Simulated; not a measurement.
Values are calculated unless marked as measured or tabulated.
Effect of the nuclear size on neutral copernicium, [Rn] 5f14 6d10 7s2. Code: a radial shooting solver on a logarithmic mesh with Libxc functionals. Model: Dirac Kohn-Sham, BLYP, spin-unpolarised, spherical densities, finite nucleus; Fermi nuclear charge, rms radius 6.07 fm. The rms radius is varied about that value; shifts are against it.

rms radius (fm),total energy shift (eV),density at nucleus (e/bohr^3),1s1/2 shift (meV),2s1/2 shift (meV),6s1/2 shift (meV),6p1/2 shift (meV),7s1/2 shift (meV),6d5/2 shift (meV),7p1/2 (empty) shift (meV)
5.258,-682,4e+07,-243000,-51800,-258,-33.8,-25.6,10.2,0.908
5.5494,-439,3.805e+07,-156000,-33300,-166,-21.8,-16.5,6.57,0.582
6.0716,0,3.5e+07,0.000,0.000,0.000,0.000,0.000,0.000,0.000
6.6302,473,3.225e+07,168000,35800,178,23.6,17.7,-7.08,-0.622
6.8791,684,3.116e+07,244000,51800,258,34.2,25.6,-10.3,-0.898

Slopes of the eigenvalues against <r^2> in GHz/fm^2, as finite differences over the two radii next to the reference (eigenvalue slopes, not the field-shift constants of lines): 1s1/2 5960000, 2s1/2 1270000, 6s1/2 6320, 6p1/2 834, 7s1/2 627, 6d5/2 -251, 7p1/2 (empty) -22.1.

Timing: 5 timed runs behind this took 0.32 to 0.36 s of wall time each (median 0.32 s), on one thread (processor not recorded).
